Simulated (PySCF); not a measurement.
Isomers of C6H14O2Si, mass 146.076 u with the commonest isotopes. The calculation used PBE0/pcSseg-1 in PySCF (dipole) on a GFN2-xTB geometry, gas phase. One conformer each, none proved a minimum here; rigid rotors.

Question: Order these by radius of gyration √(Σ m r²/M), smallest first.
A. `[CH3:1][CH:2]([CH3:3])[C@@H:4]([CH3:5])[SiH2:6][O:7][CH:8]=[O:9]` with C1–C2–C4–C5 64°, C2–C4–Si6–O7 32°, C4–Si6–O7–C8 62°, Si6–O7–C8–O9 2°
B. `[CH3:1][Si@H:2]([CH:3]=[O:4])[O:5][C:6]([CH3:7])([CH3:8])[CH3:9]` with C1–Si2–C3–O4 -136°, C1–Si2–O5–C6 165°
C. `[CH3:1][C:2]([CH3:3])([CH3:4])[SiH:5]1[O:6][CH2:7][CH2:8][O:9]1` with C2–Si5–O6–C7 -138°, Si5–O6–C7–C8 24°, O6–C7–C8–O9 -20°, C7–C8–O9–Si5 8°
D. `[CH3:1][O:2][C@H:3]([O:4][CH:5]1[CH2:6][CH2:7]1)[SiH2:8][CH3:9]` with C1–O2–C3–O4 -83°, O2–C3–O4–C5 80°, C3–O4–C5–C6 -110°, O2–C3–Si8–C9 59°

Answer: C (2.092 Å), B (2.195 Å), A (2.217 Å), D (2.320 Å).

Question: Order these by out-of-plane moment Σ m c² = (Ia + Ib − Ic)/2, smallest first.
A. `[CH3:1][O:2][C@H:3]([O:4][CH:5]1[CH2:6][CH2:7]1)[SiH2:8][CH3:9]` with C1–O2–C3–O4 -83°, O2–C3–O4–C5 80°, C3–O4–C5–C6 -110°, O2–C3–Si8–C9 59°
B. `[CH3:1][Si@H:2]([O:3][CH:4]=[O:5])[C:6]([CH3:7])([CH3:8])[CH3:9]` with C1–Si2–O3–C4 63°, Si2–O3–C4–O5 2°
C. `[CH3:1][CH:2]([CH3:3])[C@@H:4]([CH3:5])[SiH2:6][O:7][CH:8]=[O:9]` with C1–C2–C4–C5 64°, C2–C4–Si6–O7 32°, C4–Si6–O7–C8 62°, Si6–O7–C8–O9 2°
D. `[CH3:1][C:2]([CH3:3])([CH3:4])[SiH:5]1[O:6][CH2:7][CH2:8][O:9]1` with C2–Si5–O6–C7 -138°, Si5–O6–C7–C8 24°, O6–C7–C8–O9 -20°, C7–C8–O9–Si5 8°
E. `[CH3:1][Si@H:2]([CH:3]=[O:4])[O:5][C:6]([CH3:7])([CH3:8])[CH3:9]` with C1–Si2–C3–O4 -136°, C1–Si2–O5–C6 165°

Answer: A (62.59 u·Å²), B (69.98 u·Å²), E (70.37 u·Å²), D (75.16 u·Å²), C (99.36 u·Å²).

Question: Order these by rotational constant A, largest first.
A. `[CH3:1][CH:2]([CH3:3])[C@@H:4]([CH3:5])[SiH2:6][O:7][CH:8]=[O:9]` with C1–C2–C4–C5 64°, C2–C4–Si6–O7 32°, C4–Si6–O7–C8 62°, Si6–O7–C8–O9 2°
B. `[CH3:1][Si@H:2]([O:3][CH:4]=[O:5])[C:6]([CH3:7])([CH3:8])[CH3:9]` with C1–Si2–O3–C4 63°, Si2–O3–C4–O5 2°
C. `[CH3:1][O:2][C@H:3]([O:4][CH:5]1[CH2:6][CH2:7]1)[SiH2:8][CH3:9]` with C1–O2–C3–O4 -83°, O2–C3–O4–C5 80°, C3–O4–C5–C6 -110°, O2–C3–Si8–C9 59°
D. `[CH3:1][C:2]([CH3:3])([CH3:4])[SiH:5]1[O:6][CH2:7][CH2:8][O:9]1` with C2–Si5–O6–C7 -138°, Si5–O6–C7–C8 24°, O6–C7–C8–O9 -20°, C7–C8–O9–Si5 8°
E. `[CH3:1][Si@H:2]([CH:3]=[O:4])[O:5][C:6]([CH3:7])([CH3:8])[CH3:9]` with C1–Si2–C3–O4 -136°, C1–Si2–O5–C6 165°

Answer: D (2569 MHz), B (2281 MHz), C (1910 MHz), A (1843 MHz), E (1784 MHz).

```
                  SMILES  point group  Ia (u·Å²)  Ib (u·Å²)  Ic (u·Å²)      κ  μa (D)  μb (D)  μc (D)
CC(C)[C@@H](C)[SiH2]OC=O           C1     274.18     543.08     618.54  -0.78    1.26    0.53    1.14
   C[Si@H](OC=O)C(C)(C)C           C1     221.59     572.17     653.79  -0.85    2.07    0.20    0.92
     CC(C)(C)[SiH]1OCCO1           C1     196.76     517.66     564.10  -0.90    0.55    0.04    0.57
   C[Si@H](C=O)OC(C)(C)C           C1     283.30     490.57     633.13  -0.53    0.29    1.38    0.46
  CO[C@H](OC1CC1)[SiH2]C           C1     264.65     584.28     723.75  -0.72    1.56    0.99    0.62
```

Run times: 5 timed runs behind this (PBE0/pcSseg-1 NMR shielding; inputs of 23 atoms) took 37 s to 1.9 min of wall time each (median 95 s), on one thread of Arm Neoverse N1 or Arm Neoverse V2. The hosts were shared, so the times are rough.
